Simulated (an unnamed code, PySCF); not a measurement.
System: CH$_{5}$O$_{3}$Si, charge 0, multiplicity 2. It need not be the lowest isomer of its formula. SMILES: [CH2][Si](O)(O)O
Geometry from a B3LYP-D3(BJ)/def2-TZVP (unnamed code) optimisation:
```
Si
O 1 1.6388
H 2 0.9609 1 117.35
O 1 1.6429 2 108.61 3 42.96
H 4 0.9606 1 116.66 2 -141.78
O 1 1.6507 2 113.93 3 -71.92
H 6 0.9602 1 117.80 2 -67.11
C 1 1.8299 2 105.11 3 165.82
H 8 1.0834 1 122.58 2 -9.41
H 8 1.0842 9 114.95 1 177.98
```
Charge 0, spin multiplicity 2.

Property: atomisation energy (electronic, to ground-state atoms), in eV. Cores are frozen in the correlated levels unless marked. UHF or UKS for open shells. Spin-orbit coupling is left out. No relativistic terms. The coupled-cluster limit lacks core correlation, which all-electron functionals hold. CBS marks a two-point X^-3 extrapolation of the correlation energy; Hartree-Fock from the larger set. The bracket is a focal-point correction in the basis named.

```tsv
level	program	atomisation energy (eV)
HF/STO-3G	unnamed code	28.40
HF/cc-pV(D+d)Z	unnamed code	28.11
SVWN5/def2-TZVPD	unnamed code	47.22
B3LYP-D4/def2-TZVPD	unnamed code + dftd4	40.92
B3LYP/def2-TZVPD	unnamed code	40.59
PBE0/6-31G*	unnamed code	39.50
PBE0/def2-QZVPP	unnamed code	40.78
TPSSh-D3(BJ)/def2-TZVPD	PySCF + dftd3	40.64
TPSSh-D4/def2-TZVPD	PySCF + dftd4	40.67
TPSSh/def2-TZVPD	PySCF	40.42
M06-2X/def2-TZVPD	PySCF	41.37
LC-wPBE/def2-TZVPD	unnamed code	40.96
B2PLYP-D3(BJ)/def2-TZVPD	unnamed code + dftd3	40.73
B2PLYP-D4/def2-TZVPD	unnamed code + dftd4	40.71
MP2/cc-pV(T+d)Z	unnamed code	41.15
SCS-MP2/STO-3G	unnamed code	32.63
CCSD/STO-3G	unnamed code	33.21
CCSD(T)/STO-3G	unnamed code	33.33
CCSD(T)/6-31G*	unnamed code	36.43
RI-MP2/CBS(cc-pV(T+d)Z,cc-pV(Q+d)Z)+[CCSD(T)-MP2]/cc-pV(D+d)Z	unnamed code	41.50
RI-MP2/CBS(cc-pV(T+d)Z,cc-pV(Q+d)Z)+[CCSD(T)-MP2]/cc-pV(T+d)Z	unnamed code	41.44
```
